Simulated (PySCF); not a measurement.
C$_{5}$H$_{7}$O$_{2}$ (SMILES CC(=O)C=C(C)[O]), doublet (typed; the unrestricted solution is spin-contaminated), at a GFN2-xTB geometry; PySCF with MP2/STO-3G.

A correct input:

Here is a job for PySCF.
```python
from pyscf import gto, scf, mp

mol = gto.Mole()
mol.atom = '''
    C     2.566366    0.233505    0.293406
    C     1.141349   -0.182509   -0.026222
    O     0.914312   -1.207216   -0.669869
    C     0.103639    0.647827    0.418223
    C    -1.147511    0.148753    0.027737
    C    -2.375586    0.953730    0.416396
    O    -1.251867   -0.893254   -0.618056
    H     3.179504   -0.655575    0.412122
    H     2.599386    0.841117    1.191536
    H     2.947080    0.810085   -0.547805
    H     0.245817    1.550159    0.979934
    H    -2.265413    1.350162    1.420979
    H    -3.255320    0.319903    0.353328
    H    -2.480157    1.780070   -0.283941
'''
mol.basis = 'sto-3g'
mol.charge = 0
mol.spin = 1
mol.verbose = 4
mol.build()

mf = scf.UHF(mol)
mf.kernel()

pt = mp.MP2(mf)
pt.kernel()
print('E(MP2) = %.10f' % pt.e_tot)
```

It converges to -339.01530 Eh.

Edit:
```diff
 mol.atom = '''
-    C     2.566366    0.233505    0.293406
-    C     1.141349   -0.182509   -0.026222
-    O     0.914312   -1.207216   -0.669869
-    C     0.103639    0.647827    0.418223
-    C    -1.147511    0.148753    0.027737
-    C    -2.375586    0.953730    0.416396
-    O    -1.251867   -0.893254   -0.618056
-    H     3.179504   -0.655575    0.412122
-    H     2.599386    0.841117    1.191536
-    H     2.947080    0.810085   -0.547805
-    H     0.245817    1.550159    0.979934
-    H    -2.265413    1.350162    1.420979
-    H    -3.255320    0.319903    0.353328
-    H    -2.480157    1.780070   -0.283941
+C     2.56636558    0.23350474    0.29340626
+C     1.14134918   -0.18250923   -0.02622152
+O     0.91431250   -1.20721560   -0.66986851
+C     0.10363900    0.64782749    0.41822252
+C    -1.14751143    0.14875253    0.02773667
+C    -2.37558627    0.95372990    0.41639609
+O    -1.25186667   -0.89325361   -0.61805565
+H     3.17950392   -0.65557475    0.41212215
+H     2.59938585    0.84111671    1.19153572
+H     2.94708011    0.81008515   -0.54780527
+H     0.24581702    1.55015865    0.97993400
+H    -2,26541322    1.35016193    1.42097945
+H    -3.25531962    0.31990336    0.35332843
+H    -2.48015701    1.78006996   -0.28394117
 '''
```

Q: What does the program do after this edit?

A: A coordinate of atom 12 has a decimal comma. The run doesn't converge: `SCF not converged.`.

Edit:
```diff
-pt = mp.MP2(mf)
+pt = mp.MP2(mf, frozen=14)
 pt.kernel()
```

Q: What happens when this is run?

A: frozen was given the number of core electrons, 14, but PySCF reads it as a number of orbitals, so valence orbitals are frozen too. The run ends without an error, but with the wrong result: -338.88401 Eh against -339.01530 Eh for the correct input (82.4 kcal/mol). Signs: MP2 correlation energy -0.1540 Eh in place of -0.2853 Eh.

Edit:
```diff
 mol.atom = '''
-    C     2.566366    0.233505    0.293406
-    C     1.141349   -0.182509   -0.026222
-    O     0.914312   -1.207216   -0.669869
-    C     0.103639    0.647827    0.418223
-    C    -1.147511    0.148753    0.027737
-    C    -2.375586    0.953730    0.416396
-    O    -1.251867   -0.893254   -0.618056
-    H     3.179504   -0.655575    0.412122
-    H     2.599386    0.841117    1.191536
-    H     2.947080    0.810085   -0.547805
-    H     0.245817    1.550159    0.979934
-    H    -2.265413    1.350162    1.420979
-    H    -3.255320    0.319903    0.353328
-    H    -2.480157    1.780070   -0.283941
+C     4.84972808    0.44126001    0.55445747
+C     2.15683736   -0.34489246   -0.04955149
+O     1.72780022   -2.28130686   -1.26586802
+C     0.19584933    1.22421653    0.79032602
+C    -2.16848233    0.28110154    0.05241471
+C    -4.48920744    1.80228831    0.78687457
+O    -2.36568515   -1.68800468   -1.16795591
+H     6.00839162   -1.23885673    0.77879799
+H     4.91212735    1.58948022    2.25167618
+H     5.56917428    1.53083907   -1.03520193
+H     0.46452684    2.92937530    1.85180688
+H    -4.28101054    2.55143627    2.68526199
+H    -6.15166253    0.60452974    0.66769396
+H    -4.68681749    3.36384471   -0.53657105
 '''
```

Q: What happens when this is run?

A: Coordinates in bohr were typed where the program reads ångström. The run doesn't converge: `SCF not converged.`.

Edit:
```diff
 mol.atom = '''
-    C     2.566366    0.233505    0.293406
-    C     1.141349   -0.182509   -0.026222
-    O     0.914312   -1.207216   -0.669869
-    C     0.103639    0.647827    0.418223
-    C    -1.147511    0.148753    0.027737
-    C    -2.375586    0.953730    0.416396
-    O    -1.251867   -0.893254   -0.618056
-    H     3.179504   -0.655575    0.412122
-    H     2.599386    0.841117    1.191536
-    H     2.947080    0.810085   -0.547805
-    H     0.245817    1.550159    0.979934
-    H    -2.265413    1.350162    1.420979
-    H    -3.255320    0.319903    0.353328
-    H    -2.480157    1.780070   -0.283941
+C     2.56636558    0.23350474    0.29340626
+C     1.14134918   -0.18250923   -0.02622152
+O     0.91431250   -1.20721560   -0.66986851
+C     0.10363900    0.64782749    0.41822252
+C    -1.14751143    0.14875253    0.02773667
+C    -2.37558627    0.95372990    0.41639609
+O    -1.25186667   -0.89325361   -0.61805565
+H     3.17950392   -0.65557475    0.41212215
+H     2.59938585    0.84111671    1.19153572
+H     2.94708011    0.81008515   -0.54780527
+H     0.24581702    1.55015865    0.97993400
+H    -3.25531962    0.31990336    0.35332843
+H    -2.48015701    1.78006996   -0.28394117
 '''
```

Q: What happens when this is run?

A: The line of atom 12 (H) was lost. The program stops before any SCF cycle: `RuntimeError: Electron number 52 and spin 1 are not consistent`.

Edit:
```diff
 mol.spin = 1
+mol.max_memory = 4
 mol.build()
```

Q: What happens when this is run?

A: max_memory was typed in GB, but PySCF reads MB. The program accepts it and gives the same energy as the correct input, -339.01530 Eh, so here the slip does no harm.
